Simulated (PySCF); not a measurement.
Ga2(mu-Cl)2(F)4 (Cl2F4Ga2), SMILES [F][Ga]([F])[Cl].[F][Ga]([F])[Cl] (of the two monomers; the molecule is their bridged dimer), neutral, multiplicity 1. Atoms are numbered in the order given.

```xyz
8

Ga     0.0000     0.0000     1.6092
Ga     0.0000     0.0000    -1.6092
Cl     0.0000     1.6645     0.0000
F      1.5236     0.0000     2.4344
F     -1.5236     0.0000     2.4344
Cl     0.0000    -1.6645     0.0000
F      1.5236     0.0000    -2.4344
F     -1.5236     0.0000    -2.4344
```
Charge 0, spin multiplicity 1.

Geometry: PBE0-D3(BJ)/def2-SVP. The isomer is the one that the SMILES or the coordinates give; other isomers of the formula were not compared.

The numbers are results of PBE0-D3(BJ)/def2-SVP in PySCF, not measurements.

Frequencies are harmonic and unscaled.

Problem. List the normal modes with their intensities. (An estimate is asked for; the answer gives what the named calculation found.)

Solution. 
```tsv
mode	ν (cm⁻¹)	IR (km/mol)	moving atoms (share of kinetic energy)
1	26	1.6	F 66 %, Cl 33 %
2	90	0.0	F 100 %
3	114	0.0	F 60 %, Ga 31 %, Cl 8 %
4	115	0.0	F 66 %, Ga 34 %
5	122	0.0	F 53 %, Cl 47 %
6	143	0.0	Ga 57 %, F 43 %
7	166	12.1	Cl 42 %, F 37 %, Ga 21 %
8	168	42.6	F 71 %, Cl 19 %, Ga 10 %
9	174	77.3	F 81 %, Ga 13 %
10	207	0.0	F 49 %, Ga 40 %, Cl 11 %
11	251	0.0	Cl 80 %, F 12 %
12	299	102.4	Cl 69 %, Ga 28 %
13	337	0.0	Cl 81 %, Ga 16 %
14	346	111.9	Cl 56 %, Ga 42 %
15	695	116.9	F 90 %, Ga 10 %
16	704	0.0	F 88 %, Ga 12 %
17	773	0.0	F 71 %, Ga 29 %
18	776	133.8	F 70 %, Ga 30 %
```
